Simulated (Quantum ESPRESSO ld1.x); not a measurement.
Results of a calculation; reference values are marked as such.
All-electron atom: the fermium ion Fm22+ in [Xe] 4f14 5d10.

Level of theory: Dirac Kohn-Sham, PBEsol, spin-unpolarised, spherical densities, point nucleus (ld1.x of Quantum ESPRESSO 7.5).

Energy parts (hartree):
part                     energy
total                 -34753.81
kinetic                45115.48
electron-nucleus      -90596.78
Hartree                11259.98
exchange-correlation    -532.49

Orbitals (lengths in bohr, moments of r in powers of bohr; r(max) is where P^2 peaks):
1s1/2: occ. 2; eigenvalue (hartree) -5256.64; <r^4> 1.231e-07; r(max) 0.0069; <r> 0.01197; <r^2> 0.0002040
2s1/2: occ. 2; eigenvalue (hartree) -1029.53; <r^4> 0.00001597; r(max) 0.042; <r> 0.04937; <r^2> 0.002965
2p1/2: occ. 2; eigenvalue (hartree) -995.368; <r^4> 8.900e-06; r(max) 0.030; <r> 0.03949; <r^2> 0.002004
2p3/2: occ. 4; eigenvalue (hartree) -780.271; <r^4> 0.00001969; r(max) 0.040; <r> 0.05090; <r^2> 0.003161
3s1/2: occ. 2; eigenvalue (hartree) -280.651; <r^4> 0.0005673; r(max) 0.120; <r> 0.1292; <r^2> 0.01928
3p1/2: occ. 2; eigenvalue (hartree) -265.247; <r^4> 0.0004743; r(max) 0.111; <r> 0.1208; <r^2> 0.01718
3p3/2: occ. 4; eigenvalue (hartree) -214.575; <r^4> 0.0008427; r(max) 0.130; <r> 0.1412; <r^2> 0.02320
3d3/2: occ. 4; eigenvalue (hartree) -191.252; <r^4> 0.0005213; r(max) 0.100; <r> 0.1211; <r^2> 0.01722
3d5/2: occ. 6; eigenvalue (hartree) -181.536; <r^4> 0.0006103; r(max) 0.105; <r> 0.1269; <r^2> 0.01879
4s1/2: occ. 2; eigenvalue (hartree) -88.4334; <r^4> 0.01097; r(max) 0.268; <r> 0.2783; <r^2> 0.08760
4p1/2: occ. 2; eigenvalue (hartree) -81.3557; <r^4> 0.01094; r(max) 0.262; <r> 0.2753; <r^2> 0.08648
4p3/2: occ. 4; eigenvalue (hartree) -67.5121; <r^4> 0.01813; r(max) 0.300; <r> 0.3139; <r^2> 0.1119
4d3/2: occ. 4; eigenvalue (hartree) -56.5967; <r^4> 0.01799; r(max) 0.286; <r> 0.3071; <r^2> 0.1086
4d5/2: occ. 6; eigenvalue (hartree) -54.1352; <r^4> 0.02052; r(max) 0.295; <r> 0.3181; <r^2> 0.1162
4f5/2: occ. 6; eigenvalue (hartree) -39.7907; <r^4> 0.01860; r(max) 0.247; <r> 0.2996; <r^2> 0.1041
4f7/2: occ. 8; eigenvalue (hartree) -39.1011; <r^4> 0.01978; r(max) 0.251; <r> 0.3048; <r^2> 0.1076
5s1/2: occ. 2; eigenvalue (hartree) -33.9882; <r^4> 0.1624; r(max) 0.537; <r> 0.5548; <r^2> 0.3437
5p1/2: occ. 2; eigenvalue (hartree) -31.0148; <r^4> 0.1822; r(max) 0.550; <r> 0.5684; <r^2> 0.3620
5p3/2: occ. 4; eigenvalue (hartree) -27.1427; <r^4> 0.2838; r(max) 0.616; <r> 0.6369; <r^2> 0.4535
5d3/2: occ. 4; eigenvalue (hartree) -22.7128; <r^4> 0.3664; r(max) 0.646; <r> 0.6728; <r^2> 0.5094
5d5/2: occ. 6; eigenvalue (hartree) -22.0752; <r^4> 0.4078; r(max) 0.661; <r> 0.6918; <r^2> 0.5382
6s1/2: occ. 0; eigenvalue (hartree) -17.2691; <r^4> 1.639; r(max) 1.00; <r> 1.001; <r^2> 1.110
6p1/2: occ. 0; eigenvalue (hartree) -15.9995; <r^4> 1.922; r(max) 1.04; <r> 1.039; <r^2> 1.200
6p3/2: occ. 0; eigenvalue (hartree) -14.6111; <r^4> 2.718; r(max) 1.15; <r> 1.135; <r^2> 1.431

The highest occupied level is 5d5/2 at -600.70 eV. For comparison, the ionisation energy in NIST's Atomic Spectra Database is 616 eV (theoretical). In exact Kohn-Sham theory the highest level is minus the ionisation energy, but local and semilocal functionals leave it too shallow, through self-interaction and a potential that decays too fast; potentials with the right tail come closer. Summed over all electrons, <r^2> = 12.28 bohr^2, which gives a Langevin (diamagnetic) susceptibility term of -9.72 x 10^-6 cm^3/mol.

Run time: the calculation behind this took 0.85 s of wall time on one thread (processor not recorded).
